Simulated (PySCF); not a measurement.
C7H7O (doublet state).
Numbering: `[CH2:1][C:2](=[O:3])[C:4]#[C:5][C:6](=[CH2:7])[CH3:8]` (hydrogens: H9, H10 on C1; H11, H12 on C7; H13, H14, H15 on C8)

Cartesian coordinates in Å at the GFN2-xTB level; atoms count from 1:
```xyz
15
C7H7O angstrom
C      3.0962   -0.4004    1.4376
C      1.9654   -1.2292    1.2160
O      1.8999   -2.4131    1.5578
C      0.8738   -0.5700    0.5471
C     -0.0744   -0.0682   -0.0111
C     -1.1755    0.5275   -0.6647
C     -1.1275    1.8062   -1.0466
C     -2.3588   -0.3643   -0.8856
H      3.9617   -0.8069    1.9316
H      3.1053    0.6271    1.1218
H     -0.2582    2.4166   -0.8708
H     -1.9594    2.2729   -1.5462
H     -2.7286   -0.7362    0.0693
H     -3.1557    0.1729   -1.3935
H     -2.0686   -1.2268   -1.4847
```

The hyperfine couplings belong to this conformer and change with its torsions.

Level of theory: PySCF 2.14.0, UKS B3LYP, pcH-1 on C H O, non-relativistic, mean-field spin-orbit, GIAO. Geometry: GFN2-xTB, one conformer, isolated molecule. A GFN2-xTB geometry isn't a minimum of the functional, and hyperfine couplings can be far from their values at a DFT geometry. No stability test was run, so a lower SCF solution isn't excluded.

(1) Where do the isotropic ENDOR lines of H10, H9, H12 and H11 fall at 1211.4 mT, to first order?

(2) Which pairs are centred on the nuclear Larmor frequency, and which on half the coupling?

## Answers

(1) For S = 1/2 in fast tumbling each set of equivalent nuclei gives two lines, ν± = |νn ± a/2| to first order, with νn = g_N μN B/h and μN/h = 7.62259 MHz/T.

```tsv
nuclei	isotope	g_N	νn (MHz)	a_iso (MHz)	lower line (MHz)	upper line (MHz)
H10	1H	5.5857	51.58	-53.20	24.98	78.18
H9	1H	5.5857	51.58	-51.99	25.59	77.57
H12	1H	5.5857	51.58	-0.65	51.25	51.90
H11	1H	5.5857	51.58	-0.58	51.29	51.87
```

(2) Centred on νn, since |a| < 2νn: H10, H9, H12 and H11. No pair has |a| > 2νn.

H9 and H10 aren't averaged: C1 is flat or nearly so (angle sum 360°), and its turn about the short C1–C2 bond (1.42 Å) is taken as slow.

The largest Mulliken spin populations are on C1 (+0.88), O3 (+0.31) and C2 (-0.13). The positive populations add up to 1.20 and the negative ones to -0.20, together 2S = 1. The angles at C1 add up to 360.0°, so it is planar; its axial dipolar tensor and the negative couplings of its protons fit spin in a p orbital normal to that plane.

The PySCF run behind this (15 atoms in its input) took 64 s of wall time on one thread of Arm Neoverse V1, with a peak memory of 0.97 GiB. The host was shared, so the time is rough.
